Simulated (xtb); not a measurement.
C6H12BO2, charge +1, singlet, from a rough starting geometry (a state made from the parent by changing its charge); GFN2-xTB (xtb).

The xtb input:
```
$ xtb mol.xyz --gfn 2 --chrg 1 --opt vtight --json

# file mol.xyz
21

C      1.58975862     1.23626233    -0.21399548
C      0.79589522    -0.02021322     0.25705794
C      1.33588747    -1.31346792    -0.49451295
O      1.20173832    -0.25938724     1.73296071
B      0.10377159    -0.01101477     2.19706564
O     -1.08872568     0.28174777     1.83027917
C     -0.83144452     0.13781078     0.27124093
C     -1.49079670    -1.20848484    -0.04684124
C     -1.40046341     1.25592786    -0.40495551
H      2.59168121     1.08443841    -0.10996266
H      1.26094644     2.03363846     0.43482977
H      1.22693594     1.42872134    -1.18823300
H      0.94878483    -2.21451531    -0.09618959
H      2.39413625    -1.27531570    -0.44231015
H      1.11157928    -1.17883377    -1.56080607
H     -2.53979424    -1.06838610     0.17182562
H     -1.38408224    -1.43739154    -1.08187551
H     -1.16609043    -2.08476762     0.58594864
H     -0.97016523     2.21418722    -0.10041462
H     -1.25241392     1.12296772    -1.50737409
H     -2.41643369     1.25283307    -0.16795248
```

Q: Write the output that xtb gives for this input, abridged.

A: 
```
   ID    Z sym.   atoms
    1    6 C      1-3, 7-9
    2    8 O      4, 6
    3    5 B      5
    4    1 H      10-21

           -------------------------------------------------
          |                Calculation Setup                |
           -------------------------------------------------

           -------------------------------------------------
          |                 G F N 2 - x T B                 |
           -------------------------------------------------

          ...................................................
          :                      SETUP                      :
          :.................................................:
          :  # basis functions                  48          :
          :  # atomic orbitals                  48          :
          :  # shells                           30          :
          :  # electrons                        50          :
          :  max. iterations                   250          :
          :  Hamiltonian                  GFN2-xTB          :
          :  restarted?                      false          :
          :  GBSA solvation                  false          :
          :  PC potential                    false          :
          :  electronic temp.          300.0000000     K    :
          :  accuracy                    1.0000000          :
          :  -> integral cutoff          0.2500000E+02      :
          :  -> integral neglect         0.1000000E-07      :
          :  -> SCF convergence          0.1000000E-05 Eh   :
          :  -> wf. convergence          0.1000000E-03 e    :
          :  Broyden damping             0.4000000          :
          :  net charge                          1          :
          :  unpaired electrons                  0          :
          ...................................................

 iter      E             dE          RMSdq      gap      omega  full diag
   1    -28.0637240 -0.280637E+02  0.553E+00    5.90       0.0  T
   2    -28.2591739 -0.195450E+00  0.372E+00    2.87       1.0  T
   3    -28.2686818 -0.950784E-02  0.182E+00    3.99       1.0  T
   4    -28.2770003 -0.831859E-02  0.485E-01    2.99       1.0  T
   5    -28.2837975 -0.679717E-02  0.233E-01    3.42       1.0  T
   6    -28.2837138  0.837179E-04  0.136E-01    3.46       1.0  T
   7    -28.2840512 -0.337435E-03  0.208E-02    3.37       1.1  T
   8    -28.2840530 -0.176388E-05  0.104E-02    3.38       2.1  T
   9    -28.2840545 -0.147250E-05  0.327E-03    3.37       6.7  T
  10    -28.2840546 -0.131523E-06  0.859E-04    3.37      25.4  T
  11    -28.2840546 -0.459369E-08  0.435E-04    3.37      50.2  T

   *** convergence criteria satisfied after 11 iterations ***

         :::::::::::::::::::::::::::::::::::::::::::::::::::::
         ::                     SUMMARY                     ::
         :::::::::::::::::::::::::::::::::::::::::::::::::::::
         :: total energy             -27.910440379364 Eh    ::
         :: gradient norm              0.188327575395 Eh/a0 ::
         :: HOMO-LUMO gap              3.372124308428 eV    ::
         ::.................................................::
         :: SCC energy               -28.283955230745 Eh    ::
         :: -> isotropic ES            0.146892750090 Eh    ::
         :: -> anisotropic ES         -0.009320166036 Eh    ::
         :: -> anisotropic XC          0.009649500333 Eh    ::
         :: -> dispersion             -0.014635559513 Eh    ::
         :: repulsion energy           0.373514851381 Eh    ::
         :: add. restraining           0.000000000000 Eh    ::
         :: total charge               1.000000000000 e     ::
         :::::::::::::::::::::::::::::::::::::::::::::::::::::

      -----------------------------------------------------------
     |                   =====================                   |
     |                        A N C O P T                        |
     |                   =====================                   |
     |               Approximate Normal Coordinate               |
     |                Rational Function Optimizer                |
      -----------------------------------------------------------
      -----------------------------------------------------------
     |                   =====================                   |
     |                        A N C O P T                        |
     |                   =====================                   |
     |               Approximate Normal Coordinate               |
     |                Rational Function Optimizer                |
      -----------------------------------------------------------

          ...................................................
          :                      SETUP                      :
          :.................................................:
          :   optimization level         verytight          :
          :   max. optcycles                   420          :
          :   ANC micro-cycles                  20          :
          :   degrees of freedom                57          :
          :.................................................:
          :   RF solver                   davidson          :
          :   write xtbopt.log                true          :
          :   linear?                        false          :
          :   energy convergence         0.1000000E-06 Eh   :
          :   grad. convergence          0.2000000E-03 Eh/α :
          :   maxmium RF displ.          1.0000000          :
          :   Hlow (freq-cutoff)         0.1000000E-01      :
          :   Hmax (freq-cutoff)         5.0000000          :
          :   S6 in model hess.         20.0000000          :
          ...................................................

generating ANC from exact Hessian ...
Using Lindh-Hessian (1995)
 Shifting diagonal of input Hessian by    7.6842596308551447E-003
 Lowest  eigenvalues of input Hessian
[...]
 * total energy  :   -27.9357694 Eh     change       -0.2256992E-03 Eh
 * total energy  :   -27.9358774 Eh     change       -0.1080570E-03 Eh
 * total energy  :   -27.9359208 Eh     change       -0.4333299E-04 Eh
 * total energy  :   -27.9359490 Eh     change       -0.2819003E-04 Eh
 * total energy  :   -27.9359578 Eh     change       -0.8828750E-05 Eh
 * total energy  :   -27.9359600 Eh     change       -0.2212411E-05 Eh
 * total energy  :   -27.9359617 Eh     change       -0.1678817E-05 Eh
 * total energy  :   -27.9359637 Eh     change       -0.2007128E-05 Eh
 * total energy  :   -27.9359632 Eh     change        0.4656827E-06 Eh
 * total energy  :   -27.9359645 Eh     change       -0.1254818E-05 Eh
 * total energy  :   -27.9359647 Eh     change       -0.1979424E-06 Eh
 * total energy  :   -27.9359647 Eh     change       -0.6479054E-07 Eh
   *** GEOMETRY OPTIMIZATION CONVERGED AFTER 15 ITERATIONS ***
         :: total energy             -27.935964731048 Eh    ::
[...]
        15        2.0000           -0.6941610             -18.8891
        16        2.0000           -0.6759523             -18.3936
        17        2.0000           -0.6544351             -17.8081
        18        2.0000           -0.6448678             -17.5477
        19        2.0000           -0.6416603             -17.4605
        20        2.0000           -0.6364307             -17.3182
        21        2.0000           -0.6355862             -17.2952
        22        2.0000           -0.6340168             -17.2525
        23        2.0000           -0.6296915             -17.1348
        24        2.0000           -0.6176763             -16.8078
        25        2.0000           -0.6123573             -16.6631 (HOMO)
        26                         -0.5025838             -13.6760 (LUMO)
        27                         -0.3732748             -10.1573
        28                         -0.2878219              -7.8320
        29                         -0.2442556              -6.6465
        30                         -0.2089897              -5.6869
        31                         -0.0918569              -2.4996
        32                         -0.0882095              -2.4003
        33                         -0.0675474              -1.8381
        34                         -0.0319785              -0.8702
        35                          0.0032923               0.0896
        36                          0.0133690               0.3638
       ...                                ...                  ...
        48                          0.5948070              16.1855
      -------------------------------------------------------------
                  HL-Gap            0.1097735 Eh            2.9871 eV
             Fermi-level           -0.5574705 Eh          -15.1695 eV

     #   Z          covCN         q      C6AA      α(0)
     1   6 C        3.755    -0.145    23.351     6.890
     2   6 C        4.025     0.127    18.451     6.102
     3   6 C        3.755    -0.144    23.328     6.887
     4   8 O        1.606    -0.244    18.078     5.738
     5   5 B        2.163     0.595    25.835    10.499
     6   8 O        1.606    -0.244    18.078     5.738
     7   6 C        4.025     0.127    18.451     6.102
     8   6 C        3.755    -0.145    23.351     6.890
     9   6 C        3.755    -0.144    23.328     6.887
    10   1 H        0.925     0.110     1.700     2.039
    11   1 H        0.925     0.079     1.985     2.203
    12   1 H        0.925     0.108     1.710     2.045
    13   1 H        0.925     0.092     1.863     2.134
    14   1 H        0.925     0.112     1.682     2.028
    15   1 H        0.925     0.107     1.722     2.052
    16   1 H        0.925     0.110     1.700     2.039
    17   1 H        0.925     0.108     1.710     2.045
    18   1 H        0.925     0.079     1.985     2.203
    19   1 H        0.925     0.092     1.862     2.134
    20   1 H        0.925     0.107     1.722     2.052
    21   1 H        0.925     0.112     1.682     2.028

 Mol. C6AA /au·bohr⁶  :       3273.233465
 Mol. C8AA /au·bohr⁸  :      75349.055601
 Mol. α(0) /au        :         86.736592

Wiberg/Mayer (AO) data.
largest (>0.10) Wiberg bond orders for each atom

 ---------------------------------------------------------------------------
     #   Z sym  total        # sym  WBO       # sym  WBO       # sym  WBO
 ---------------------------------------------------------------------------
     1   6 C    3.970 --     2 C    1.016    11 H    0.974    10 H    0.968
                            12 H    0.956
     2   6 C    3.829 --     1 C    1.016     3 C    1.015     7 C    0.911
                             4 O    0.724
     3   6 C    3.967 --     2 C    1.015    13 H    0.971    14 H    0.968
                            15 H    0.952
     4   8 O    2.398 --     5 B    1.496     2 C    0.724     6 O    0.113
     5   5 B    3.258 --     6 O    1.496     4 O    1.496
     6   8 O    2.398 --     5 B    1.496     7 C    0.724     4 O    0.113
     7   6 C    3.829 --     8 C    1.016     9 C    1.015     2 C    0.911
                             6 O    0.724
     8   6 C    3.970 --     7 C    1.016    18 H    0.974    16 H    0.968
                            17 H    0.956
     9   6 C    3.967 --     7 C    1.015    19 H    0.971    21 H    0.968
                            20 H    0.952
    10   1 H    0.988 --     1 C    0.968
    11   1 H    0.994 --     1 C    0.974
    12   1 H    0.988 --     1 C    0.956
    13   1 H    0.992 --     3 C    0.971
    14   1 H    0.987 --     3 C    0.968
    15   1 H    0.989 --     3 C    0.952
    16   1 H    0.988 --     8 C    0.968
    17   1 H    0.988 --     8 C    0.956
    18   1 H    0.994 --     8 C    0.974
    19   1 H    0.992 --     9 C    0.971
    20   1 H    0.989 --     9 C    0.952
    21   1 H    0.987 --     9 C    0.968
 ---------------------------------------------------------------------------

Topologies differ in total number of bonds
Writing topology from bond orders to xtbtopo.mol

molecular dipole:
                 x           y           z       tot (Debye)
 q only:        0.012       0.000       0.227
   full:        0.046       0.007       0.970       2.467
molecular quadrupole (traceless):
                xx          xy          yy          xz          yz          zz
 q only:        0.251       0.786      -0.713       0.004      -0.025       0.462
  q+dip:       -1.743       0.966      -2.302       0.261       0.015       4.045
   full:       -3.499       1.347      -2.173       0.413       0.012       5.672

optimized geometry written to: xtbopt.xyz

           -------------------------------------------------
          | TOTAL ENERGY              -27.935964731048 Eh   |
          | GRADIENT NORM               0.000064743398 Eh/α |
          | HOMO-LUMO GAP               2.987089881319 eV   |
           -------------------------------------------------
```
